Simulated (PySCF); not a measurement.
**How methods differ on the ionisation energy of Fm(2+)**

Fm(2+) [Rn] 5f12 (high-spin determinant) → Fm(3+) [Rn] 5f11 (high-spin determinant), as a difference of total energies. Computed with PySCF 2.14 in cc-pVDZ-X2C, with the spin-free X2C one-electron Hamiltonian (Gaussian nucleus). Correlated levels: valence: [Xe] 4f14 5d10 frozen; valence and next inner shell: [Kr] 4d10 4f14 frozen. The calculations carry no spin-orbit coupling.

```json
{"method": "UHF", "ionisation energy (eV)": "21.531"}
{"method": "LDA", "ionisation energy (eV)": "26.043"}
{"method": "PBE", "ionisation energy (eV)": "25.560"}
{"method": "PBE0", "ionisation energy (eV)": "24.905"}
{"method": "r2SCAN", "ionisation energy (eV)": "24.729"}
{"method": "MP2 (valence)", "ionisation energy (eV)": "24.938"}
{"method": "SCS-MP2 (valence)", "ionisation energy (eV)": "24.581"}
{"method": "MP2 (valence and next inner shell)", "ionisation energy (eV)": "24.974"}
{"method": "SCS-MP2 (valence and next inner shell)", "ionisation energy (eV)": "24.523"}
```

**Question.** How much does correlation contribute at MP2 (valence and next inner shell)?

**Answer.** 24.974 − (21.531) = 3.443 eV, measured against UHF.

A first-order spin-orbit estimate (lowest level to lowest level, LS coupling) adds -0.389 eV.

Errors of the correlated levels include the incompleteness of this basis and the frozen core.

One determinant can mix LS terms or lose the atom's symmetry, so its energy needn't be that of a pure term.

For comparison: 23.2 ± 0.4 eV (semi-empirical (NIST evaluation); NIST Atomic Spectra Database, ionization energies).
